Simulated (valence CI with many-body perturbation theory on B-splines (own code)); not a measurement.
# Sensitivity of CI+MBPT for Fr81+

Calculated by configuration interaction combined with many-body perturbation theory (CI+MBPT): four valence electrons over a frozen Dirac-Fock core [He], a basis of 6 s, 6 p, 5 d, 3 f, 1 g functions for each j, with the one-electron correlation potential Σ1 (screened to all orders), the two-electron term Σ2, the three-electron term Σ3, Breit, model QED; selected single and double excitations, second order for the rest, scaled by the run's own slope (own B-spline code, finite nucleus).

No measured spectrum was set against this ion. As an estimate, large intervals hold to a few tenths of a per cent, small ones and those within an open d or f shell to about a per cent.

The reference run has the lowest level (2s^2 2p1/2^2) J=0 and an ionisation energy of 27065.9 eV. Its largest variational space holds 7332 state functions.

Levels are named by their leading jj configuration (3d3/2^4 stands for four electrons in 3d with j = 3/2), which in mixed levels can hold well under half, so a name can repeat and another be missing. Letters in brackets count levels of one name in rising energy.

Changed runs:
A. Breit term on → off; screening of Σ1 on → off
B. factor on the speed of light 1 → 100; QED terms on → off; hole-hole ladder in Σ2 on → off
C. scale of Σ2 1 → 1.2
D. start configuration 2s2 2p2 → 2s2 3p2 (bad on purpose)

Excitation energies of the reference run in eV, and shifts in cm⁻¹:

```tsv
Level	Reference	A	B	C
(2s^2 2p1/2 2p3/2) J=1	3034.9	+340697	-24477826	-37
(2s^2 2p1/2 2p3/2) J=2	3052.4	+450758		+21
(2s 2p1/2^2 2p3/2) J=2	3434.2	+143860		-488
(2s 2p1/2^2 2p3/2) J=1	3544.3	+96306		-779
(2s^2 2p3/2^2) J=2	6127.1	+705103		+10
(2s^2 2p3/2^2) J=0	6207.3	+583146	-49257661	+115
(2s 2p1/2 2p3/2^2) J=2 [a]	6435.9	+444725	-49693232	-297
(2s 2p1/2 2p3/2^2) J=3	6482.6	+619924	-50069436	-364
(2s 2p1/2 2p3/2^2) J=0	6569.4	+347973	-50379085	-245
(2s 2p1/2 2p3/2^2) J=1 [a]	6597.4	+425421	-50605318	-802
(2s 2p1/2 2p3/2^2) J=2 [b]	6603.8	+529206		-679
(2s 2p1/2 2p3/2^2) J=1 [b]	6610.1	+419514	-50040922	-458
Ionisation energy (eV)	27065.9	+72.1	-3486.9	+0.0032
```

A blank means that the level has no clear partner in that run.

Run D: It gave no result: the start configuration must fill the lowest shells above the core. The program said: "3p is not the lowest shell of its kind above the core".

Timing: 4 of the runs behind this needed 4.2 to 14 s of wall time each, on one thread of Intel Xeon 6975P-C (Granite Rapids). The hosts were shared, so the times are rough.
